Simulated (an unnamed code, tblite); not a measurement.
Forces on La(NMe2)3 (C₆H₁₈LaN₃) at its PBE-D4/def2-SVP geometry. Total charge 0; singlet.

In the def2 sets La takes a core potential; there is no spin–orbit coupling. The xTB rows come from tblite. Single mean-field runs in def2-TZVP are fitted with def2-universal-jkfit.

GFN2-xTB (tblite), largest force 0.91 eV/Å:

```xyz
28
positions Å, forces eV/Å
La   -0.740   -0.104    0.183    0.774    0.104   -0.194
N    -0.121    1.799    1.369   -0.275   -0.222   -0.061
C     0.256    1.617    2.753    0.199   -0.257    0.841
C     0.010    3.176    0.953    0.082    0.600   -0.299
H     1.321    1.897    2.966   -0.412    0.031   -0.259
H     0.145    0.550    3.063    0.025    0.552   -0.179
H    -0.370    2.219    3.464    0.184   -0.077   -0.405
H    -0.272    3.300   -0.116    0.157   -0.097    0.552
H    -0.636    3.875    1.546    0.212   -0.400   -0.125
H     1.057    3.565    1.056   -0.400   -0.301    0.045
N    -0.765    0.171   -2.127   -0.213   -0.066    0.290
C    -1.046    1.499   -2.625   -0.185    0.875   -0.158
C    -0.492   -0.761   -3.196    0.187   -0.480   -0.418
H    -0.196    1.946   -3.205   -0.257   -0.381    0.167
H    -1.257    2.207   -1.787    0.088   -0.405   -0.426
H    -1.940    1.537   -3.303    0.351   -0.214    0.188
H    -0.270   -1.775   -2.797   -0.105    0.547   -0.175
H    -1.351   -0.871   -3.909    0.256    0.174    0.352
H     0.390   -0.461   -3.822   -0.374    0.027    0.337
N     0.308   -2.053    0.898   -0.336    0.175   -0.014
C     1.073   -2.330    2.090    0.389   -0.017    0.559
C     0.263   -3.192    0.008   -0.107   -0.619   -0.650
H     0.651   -3.175    2.696    0.049    0.293   -0.367
H     1.112   -1.441    2.757   -0.023   -0.442   -0.375
H     2.136   -2.613    1.870   -0.478    0.101   -0.069
H    -0.330   -2.962   -0.910    0.281   -0.104    0.499
H     1.275   -3.520   -0.347   -0.290    0.212    0.318
H    -0.211   -4.098    0.472    0.221    0.392    0.026
```

PBE-D4/def2-TZVP (unnamed code), largest force 0.38 eV/Å:

```
La 0.127 0.012 -0.030
N -0.039 -0.066 -0.039
C 0.098 -0.011 0.359
C 0.040 0.360 -0.089
H -0.265 -0.070 -0.092
H 0.022 0.270 -0.091
H 0.134 -0.141 -0.207
H 0.077 -0.052 0.293
H 0.145 -0.198 -0.132
H -0.253 -0.132 -0.015
N -0.009 -0.027 0.087
C -0.071 0.337 -0.155
C 0.061 -0.211 -0.282
H -0.198 -0.145 0.154
H 0.052 -0.204 -0.212
H 0.218 -0.045 0.173
H -0.061 0.290 -0.088
H 0.195 0.046 0.192
H -0.220 -0.045 0.180
N -0.061 0.082 -0.016
C 0.202 -0.093 0.303
C 0.002 -0.313 -0.208
H 0.075 0.206 -0.172
H -0.019 -0.234 -0.196
H -0.267 0.075 0.020
H 0.144 -0.049 0.241
H -0.236 0.112 0.104
H 0.108 0.245 -0.083
```

r2SCAN-D4/def2-TZVP (unnamed code), largest force 0.55 eV/Å:

```
La 0.181 0.019 -0.044
N -0.020 0.009 0.007
C 0.128 0.012 0.462
C 0.070 0.485 -0.087
H -0.472 -0.127 -0.147
H 0.026 0.477 -0.171
H 0.251 -0.255 -0.356
H 0.140 -0.086 0.523
H 0.266 -0.344 -0.243
H -0.456 -0.221 -0.031
N -0.014 -0.020 -0.002
C -0.090 0.419 -0.224
C 0.084 -0.257 -0.400
H -0.357 -0.242 0.274
H 0.087 -0.364 -0.362
H 0.392 -0.064 0.307
H -0.107 0.513 -0.168
H 0.356 0.075 0.338
H -0.392 -0.093 0.311
N -0.024 0.007 0.015
C 0.280 -0.153 0.386
C 0.015 -0.414 -0.246
H 0.148 0.370 -0.298
H -0.028 -0.420 -0.347
H -0.480 0.132 0.051
H 0.249 -0.076 0.436
H -0.431 0.189 0.177
H 0.199 0.428 -0.164
```

Wall-clock times with 28 atoms in the input: PBE-D4/def2-TZVP single point in the unnamed code, 3.7 s on one NVIDIA H100 GPU, with 2 threads; r2SCAN-D4/def2-TZVP single point in the unnamed code, 4.6 s on one NVIDIA H100 GPU, with 2 threads. They ran on 2 threads of AMD EPYC 7R13, plus one NVIDIA H100 GPU. The times give a sense of scale, and aren't a controlled comparison. The hosts and some GPUs were shared, and the unnamed code was a development build.
